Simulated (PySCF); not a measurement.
Intended: C₃H₃N₂ (SMILES C1=CN=C[N]1), doublet (typed; the unrestricted solution is spin-contaminated), at a GFN2-xTB geometry, CCSD/STO-3G (PySCF).

Input for PySCF:
```python
from pyscf import gto, scf, cc

mol = gto.M(
    atom='''
C    -0.98699943   -0.45547695    0.34789029
C    -0.78858205    0.72851015   -0.38738364
N     0.52843173    0.87235337   -0.56904093
C     1.10903837   -0.17053811    0.02466777
N     0.21684128   -0.98695486    0.58561766
H    -1.88968967   -0.91709980    0.69350309
H    -1.49508281    1.43758016   -0.76878885
H     2.16712002   -0.33324054    0.04820214
''',
    basis='sto-3g',
    spin=1,
    verbose=4,
)

mf = scf.UHF(mol)
mf.max_cycle = 2
mf.kernel()

mycc = cc.CCSD(mf)
mycc.kernel()
print('E(CCSD) = %.10f' % mycc.e_tot)
```

It wrote (shortened):

```
SCF conv_tol_grad = None
SCF max_cycles = 2
direct_scf = True
direct_scf_tol = 1e-13
number electrons alpha = 18  beta = 17
Set gradient conv threshold to 3.16228e-05
init E= -223.040678868472

cycle= 1 E= -221.215262075592  delta_E= 1.83  |g|= 0.394  |ddm|= 2.97
cycle= 2 E= -221.31020860508  delta_E= -0.0949  |g|= 0.188  |ddm|= 0.695
SCF not converged.
SCF energy = -221.31020860508 after 2 cycles  <S^2> = 0.76008277  2S+1 = 2.0100575

******** <class 'pyscf.cc.uccsd.UCCSD'> ********
CC2 = 0
CCSD nocc = (np.int64(18), np.int64(17)), nmo = (28, 28)
max_cycle = 50
direct = 0
conv_tol = 1e-07
conv_tol_normt = 1e-06
diis_space = 6
diis_start_cycle = 0
diis_start_energy_diff = 1e+09
Init t2, MP2 energy = -0.274815174975255
Init E_corr(UCCSD) = -0.298295656129059
cycle = 1  E_corr(UCCSD) = -0.316712080694772  dE = -0.0184164246  norm(t1,t2) = 0.12209
cycle = 2  E_corr(UCCSD) = -0.33260450257538  dE = -0.0158924219  norm(t1,t2) = 0.0461747
cycle = 3  E_corr(UCCSD) = -0.338206510609463  dE = -0.00560200803  norm(t1,t2) = 0.0277196
cycle = 4  E_corr(UCCSD) = -0.343231641612676  dE = -0.005025131  norm(t1,t2) = 0.0139201
cycle = 5  E_corr(UCCSD) = -0.342942799645816  dE = 0.000288841967  norm(t1,t2) = 0.00496094
cycle = 6  E_corr(UCCSD) = -0.342916172595986  dE = 2.66270498e-05  norm(t1,t2) = 0.00208306
cycle = 7  E_corr(UCCSD) = -0.342974289655435  dE = -5.81170594e-05  norm(t1,t2) = 0.00118021
cycle = 8  E_corr(UCCSD) = -0.342978362745281  dE = -4.07308985e-06  norm(t1,t2) = 0.000356562
cycle = 9  E_corr(UCCSD) = -0.342981561789175  dE = -3.19904389e-06  norm(t1,t2) = 0.000148212
cycle = 10  E_corr(UCCSD) = -0.342982361268855  dE = -7.9947968e-07  norm(t1,t2) = 6.90539e-05
cycle = 11  E_corr(UCCSD) = -0.342982603518723  dE = -2.42249868e-07  norm(t1,t2) = 3.57131e-05
cycle = 12  E_corr(UCCSD) = -0.34298154837453  dE = 1.05514419e-06  norm(t1,t2) = 2.00709e-05
cycle = 13  E_corr(UCCSD) = -0.342980963320765  dE = 5.85053765e-07  norm(t1,t2) = 9.49429e-06
cycle = 14  E_corr(UCCSD) = -0.342980512837179  dE = 4.50483585e-07  norm(t1,t2) = 4.87688e-06
cycle = 15  E_corr(UCCSD) = -0.342980365841694  dE = 1.46995485e-07  norm(t1,t2) = 2.96084e-06
cycle = 16  E_corr(UCCSD) = -0.342980281937243  dE = 8.39044508e-08  norm(t1,t2) = 1.7129e-06
cycle = 17  E_corr(UCCSD) = -0.342980265990163  dE = 1.59470804e-08  norm(t1,t2) = 8.64753e-07
UCCSD converged
E(UCCSD) = -221.6531888710702  E_corr = -0.3429802659901628
E(CCSD) = -221.6531888711
```

Task: Diagnose this run.

Result: max_cycle is too small for the SCF. The run doesn't converge: `SCF not converged.`. Mend: leave the default of 50.
```diff
 mf = scf.UHF(mol)
-mf.max_cycle = 2
 mf.kernel()
```
The mended run converges to -221.65612 Eh.
